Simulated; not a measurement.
Reactions of `C[SiH2]SSC`.

Isolated molecules relaxed with PBE0-D4/def2-TZVP; ΔE leaves out vibrations. CBS: MP2 limit from def2 TZ/QZ plus the TZ coupled-cluster correction, frozen cores. This one scheme is used for every species, atoms too. Functionals use def2-TZVPP. B3LYP here is the variant with VWN-RPA as its local correlation; programs differ in this. No spin–orbit coupling; open shells (•) take unrestricted orbitals. Spin–orbit coupling would lower the free atoms: a little for C, S, Si. For As, Ge outer-core shells are correlated without core-valence functions, so the limit isn't a true one: a few kJ/mol of doubt a bond, and 10 to 20 or more in all where bonds break to atoms. Scalar relativity is left out up to krypton. One conformer a species, not always the lowest.

```csv
reaction,B3LYP-D4 (kJ/mol),CCSD/CBS(def2) (kJ/mol),MP2/CBS(def2) (kJ/mol),CCSD(T)/CBS(def2) (kJ/mol)
`C[SiH2]SSC` → `C[Si](C)(S)S`,-141,-152,-154,-150
`C[SiH2]SSC` → `CCSS[SiH3]`,43,43,44,42
`C[SiH2]SSC` + `[SiH3][AsH2]` → `C[SiH2][SiH2][AsH2]` + `CSS`,59,61,71,62
`C[SiH2]SSC` + `SSS` → `CSSS` + `C[SiH2]SS`,-2,-2,-1,-1
`C[SiH2]SSC` → 2 C• + 8 H• + 2 S• + Si•,4464,4408,4504,4471
`C[SiH2]SSC` + `C[Si]S` → `C[Si]SC` + `CSS[SiH3]`,55,58,57,57
`C[SiH2]SSC` + `[CH2]1[NH][GeH2]1` → `C[N]1[CH2][GeH2]1` + `C[SiH2]SS`,30,31,35,32
`C[SiH2]SSC` → `CSS` + `C[SiH]`,295,296,326,302
```

Largest T1 diagnostic: 0.014, for `C[Si]S`.

Wall times of runs on species here: PBE0-D4/def2-TZVP vibrational analysis (12 runs), 24 s to 9.5 min each. They ran on 2 to 4 threads of various AMD EPYC, Arm Neoverse and Intel Xeon processors (where recorded), plus one NVIDIA H100 GPU for one of the runs. Some shared hosts and GPUs; development build.
